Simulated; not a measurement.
Values are calculated unless marked as measured or tabulated.
Exchange energies: the exact (Fock) value of the Kohn-Sham orbitals and density-functional approximations, as 100 (|E| - |E exact|)/|E exact|, negative where the magnitude is too small. Species: Ga+ [Ar] 3d10 4s2; Lu2+ [Xe] 4f14 6s1; Sn3+ [Kr] 4d10 5s1. Code: a radial shooting solver on a logarithmic mesh with Libxc functionals. Model: non-relativistic Kohn-Sham, exchange-only PBE, spin-polarised, spherical densities, point nucleus. Every spin shell is full or empty, so the densities are truly spherical. Functionals are evaluated on that one density, not self-consistently.

functional,Ga+,Lu2+,Sn3+
exact (hartree),-73.1345,-282.073,-157.998
LDA,-5.63,-3.81,-4.88
B88,+0.35,+0.30,+0.01
RPBE,+0.16,+0.01,-0.24
SOGGA,-2.41,-1.68,-2.30
B86b,+0.37,+0.24,-0.02
APBE,+0.76,+0.50,+0.29
TPSS,+0.23,-0.18,-0.30
MVS,+0.19,+0.21,+0.07

Cost: 3 timed runs behind this took 0.16 to 0.27 s of wall time each, on one thread (processor not recorded).
